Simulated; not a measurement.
The astatine anion At-, [Rn], held by a Watson sphere: a shell of charge +1 at radius R that stands for the Madelung well of a crystal (potential energy -1/R inside, -1/r outside, in hartree with lengths in bohr). Calculated with a radial shooting solver on a logarithmic mesh with Libxc functionals: scalar-relativistic Kohn-Sham, PBEsol, spin-polarised, spherical densities, point nucleus. Response by self-consistent Sternheimer equations with the Hartree and adiabatic LDA kernel, the relativistic mass of each level held fixed and spin-orbit coupling left out. The sphere does not respond.

R (bohr)  e(5d) (eV)  e(6s) (eV)  e(6p) (eV)  <r> 6p (bohr)  sum of <r^2> (bohr^2)  X-ray form factor at sin(theta)/lambda = 0.1 1/angstrom  alpha (bohr^3)
2.83         -38.940     -19.410      -7.079          2.654                  85.31                                                   80.723           45.43
3.29         -38.530     -18.867      -6.665          2.707                  87.49                                                   80.643           50.97
3.86         -38.067     -18.280      -6.129          2.759                  89.72                                                   80.570           58.21
4.62         -37.474     -17.600      -5.450          2.805                  91.90                                                   80.510           67.44
4.73         -37.392     -17.510      -5.359          2.809                  92.15                                                   80.504           68.69
4.78         -37.354     -17.470      -5.317          2.812                  92.26                                                   80.502           69.24
6.12         -36.459     -16.531      -4.358          2.848                  94.25                                                   80.463           81.72

Timing: 7 timed runs behind this needed 0.42 to 0.46 s of wall time each (median 0.43 s), on one thread (processor not recorded).
